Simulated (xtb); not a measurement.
F (SMILES [F+]), charge +1, triplet; GFN2-xTB with ALPB(water) (xtb).

Starting point, a job that works:

xtb was given this input:
```
$ xtb mol.xyz --gfn 2 --chrg 1 --uhf 2 --alpb water --json

# file mol.xyz
1

F      0.00000000     0.00000000     0.00000000
```

It converges to -3.87745 Eh.

Edit:
```diff
 # file mol.xyz
-1
+2
+F     0.00000000    0.00000000    0.00000000
```

Problem. What happens when this is run?

Solution. The line of atom 1 was pasted twice. The program stops before any SCF cycle: `-1- Found *very* short distance of  0.000E+00 for F1-F2`.

Edit:
```diff
-$ xtb mol.xyz --gfn 2 --chrg 1 --uhf 2 --alpb water --json
+$ xtb mol.xyz --gfn 2 --chrg 1 --uhf 2 --alpb tf --json
```

Problem. Predict the outcome of the edited job.

Solution. The solvent name is misspelt. The program stops before any SCF cycle: `-1- solv_model_loadInternalParam: solvent: 'tf' is not parametrized`.
